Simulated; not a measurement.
Species: the actinium ion Ac10+. Configuration: [Kr] 4d10 4f14 5s2 5p5 5d10 6s1 5f1 (not the ground configuration). All-electron calculation, scalar-relativistic Kohn-Sham, r2SCAN, spin-polarised, spherical densities, finite nucleus; open shells are filled with parallel spins first (spin-orbit coupling, left out, can overturn this in heavy ions); meta-GGA in the generalised Kohn-Sham scheme; Fermi nuclear charge, rms radius 5.6697 fm. Program: a radial shooting solver on a logarithmic mesh with Libxc functionals.

Local quantities along the radius. ELF = 1/(1 + alpha^2) is the electron localisation function; alpha = (tau - tau_W)/tau_unif compares the Pauli kinetic energy density with that of the uniform gas (summed over spins). tau is taken from the large components.

```
   r/bohr * ELF (the largest magnitude, 1, reaches the edge; | marks zero)
0.0006522 |                                                      *
 0.000863 |                                                      *
 0.001151 |                                                      *
 0.001523 |                                                      *
 0.002031 |                                                      *
 0.002709 |                                                      *
 0.003585 |                                                      *
 0.004781 |                                                      *
 0.006326 |                                                     *
 0.008437 |                                                   *
  0.01116 |                                            *
  0.01489 |                            *
   0.0197 |                  *
  0.02628 |                       *
  0.03505 |                                    *
  0.04637 |                                       *
  0.06185 |                           *
  0.08183 |                  *
   0.1091 |                                *
   0.1444 |                                     *
   0.1926 |                  *
   0.2548 |                        *
   0.3399 |                                       *
   0.4533 |                           *
   0.5998 |                 *
      0.8 |                                   *
    1.059 |                               *
    1.412 |                 *
    1.868 |      *
    2.491 |*
    3.297 *
```

On this mesh the ELF has minima near r = 0.020, 0.082, 0.22, 0.60 bohr, which separate the shells, and maxima near 0.040 (0.74), 0.13 (0.70), 0.34 (0.72), 0.92 (0.66).

Cost: the calculation behind this needed 0.33 s of wall time on one thread (processor not recorded).
